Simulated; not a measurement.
All-electron atom: Po67+ in [Ne] 3s2 3p5. Method: Dirac Kohn-Sham, relativistic LDA (MacDonald-Vosko exchange, VWN5 correlation), spin-unpolarised, spherical densities, finite nucleus; open shells fill j = l - 1/2 first; Fermi nuclear charge, rms radius 5.5628 fm; computed with a radial shooting solver on a logarithmic mesh with Libxc functionals.

Unscreened Slater integrals over Kohn-Sham orbitals (eV). Large and small components are both included.

\begin{tabular}{lr}
integral & value \\ \hline
F0(3p3/2,3p3/2) & 151.93 \\
F2(3p3/2,3p3/2) & 75.176 \\
F0(3p3/2,3p1/2) & 158.38 \\
G2(3p3/2,3p1/2) & 74.811 \\
F0(3p3/2,3s1/2) & 153.16 \\
G1(3p3/2,3s1/2) & 98.502 \\
F0(3p3/2,2p3/2) & 201.04 \\
F2(3p3/2,2p3/2) & 53.493 \\
G0(3p3/2,2p3/2) & 21.612 \\
G2(3p3/2,2p3/2) & 23.734 \\
F0(3p1/2,3p1/2) & 166.19 \\
F0(3p1/2,3s1/2) & 159.82 \\
G1(3p1/2,3s1/2) & 97.844 \\
F0(3p1/2,2p3/2) & 216.37 \\
G2(3p1/2,2p3/2) & 23.888 \\
F0(3s1/2,3s1/2) & 154.83 \\
F0(3s1/2,2p3/2) & 201.73 \\
G1(3s1/2,2p3/2) & 20.898 \\
F0(2p3/2,2p3/2) & 402.79 \\
F2(2p3/2,2p3/2) & 191.62 \\
\end{tabular}

Run time: the calculation behind this took 0.05 s of wall time on one thread (processor not recorded).
